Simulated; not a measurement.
Molecule: difluoro(dimethyl)silane, C$_{2}$H$_{6}$F$_{2}$Si, charge 0, multiplicity 1. 
Coordinates optimised at B3LYP-D3(BJ)/def2-TZVP:
```
Si
F 1 1.6020
F 1 1.6020 2 105.85
C 1 1.8491 2 108.73 3 -116.66
H 4 1.0915 1 110.71 2 57.40
H 4 1.0919 5 108.11 1 121.60
H 4 1.0919 5 108.11 6 116.79
C 1 1.8491 2 108.73 3 116.66
H 8 1.0915 1 110.71 2 -57.40
H 8 1.0919 9 108.11 1 -121.60
H 8 1.0919 9 108.11 10 -116.79
```

Atomisation energy built up term by term with the program (kcal/mol; UHF references for open shells; valence terms freeze the core; atomic spin-orbit terms are left out). Basis-set limits of correlation are two-point, X^-3; Hartree-Fock from the larger set.

| term | basis | kcal/mol |
|---|---|---|
| Hartree-Fock | aug-cc-pV(Q+d)Z | … |
| CCSD correlation | CBS(aug-cc-pV(T+d)Z,aug-cc-pV(Q+d)Z) | 235.56 |
| (T) | CBS(aug-cc-pV(T+d)Z,aug-cc-pV(Q+d)Z) | … |
| core correlation | cc-pwCVTZ | 2.65 |
| scalar relativity (X2C) | cc-pVTZ-DK against cc-pVTZ | -1.59 |
| sum: De |  | … |

Q: Fill in the missing entries.

A: 
- Hartree-Fock, kcal/mol: 814.06
- (T), kcal/mol: 13.61
- sum: De, kcal/mol: 1064.3
